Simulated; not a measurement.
Values are calculated unless marked as measured or tabulated.
Nb, 41 electrons, occupied as [Kr] 4d4 5s1 (the NIST ground configuration).

Code: a radial shooting solver on a logarithmic mesh with Libxc functionals. Model: scalar-relativistic Kohn-Sham, OLYP, spin-polarised, spherical densities, finite nucleus; open shells are filled with parallel spins first (spin-orbit coupling, left out, can overturn this in heavy ions); Fermi nuclear charge, rms radius 4.324 fm.

Energy parts (hartree):
total: -3821.22859
kinetic: 3934.43361
electron-nucleus: -9206.86152
Hartree: 1571.66545
exchange-correlation: -120.46612

Orbitals (lengths in bohr, moments of r in powers of bohr; <r^-3> diverges for s and p1/2):
| orbital | occ. | eigenvalue (hartree) | <r^-3> | <r^2> | <r^4> |
|---|---|---|---|---|---|
| 1s up | 1 | -691.0797 | - | 0.001758 | 7.992e-06 |
| 1s down | 1 | -691.0794 | - | 0.001758 | 7.992e-06 |
| 2s up | 1 | -96.74705 | - | 0.02944 | 0.001492 |
| 2s down | 1 | -96.73431 | - | 0.02944 | 0.001492 |
| 2p up | 3 | -86.40148 | 2346 | 0.02318 | 0.001070 |
| 2p down | 3 | -86.39208 | 2346 | 0.02318 | 0.001070 |
| 3s up | 1 | -16.13849 | - | 0.2248 | 0.07848 |
| 3s down | 1 | -16.13192 | - | 0.2247 | 0.07837 |
| 3p up | 3 | -12.75522 | 384.8 | 0.2310 | 0.08743 |
| 3p down | 3 | -12.74760 | 384.6 | 0.2309 | 0.08723 |
| 3d up | 5 | -7.23072 | 50.73 | 0.2252 | 0.09946 |
| 3d down | 5 | -7.21841 | 50.73 | 0.2249 | 0.09891 |
| 4s up | 1 | -2.15388 | - | 1.533 | 3.590 |
| 4s down | 1 | -2.08253 | - | 1.511 | 3.485 |
| 4p up | 3 | -1.28126 | 51.28 | 1.965 | 6.240 |
| 4p down | 3 | -1.20018 | 52.65 | 1.932 | 6.082 |
| 4d up | 4 | -0.12877 | 2.828 | 5.824 | 80.48 |
| 5s up | 1 | -0.15193 | - | 14.99 | 381.2 |

The highest occupied level is 4d up at -3.504 eV. The electron density at the nucleus is 8.403e+04 e/bohr^3 (large components only). Spin moment in Bohr magnetons: 5. The density falls to 0.001 e/bohr^3 at r = 4.71 bohr. Summed over all electrons, <r^2> = 57.31 bohr^2, which gives a Langevin (diamagnetic) susceptibility term of -45.4 x 10^-6 cm^3/mol. For comparison, the ionisation energy in NIST's Atomic Spectra Database is 6.759 eV (measured). In exact Kohn-Sham theory the highest level is minus the ionisation energy, but local and semilocal functionals leave it too shallow, through self-interaction and a potential that decays too fast; potentials with the right tail come closer. The spin density at the nucleus is 7.87 e/bohr^3 (1s 0.05, 2s -0.62, 3s 0.35, 4s -2.12, 5s 10.21).

Time and hardware: the run behind this took 0.2 s (wall time) on one thread (processor not recorded).
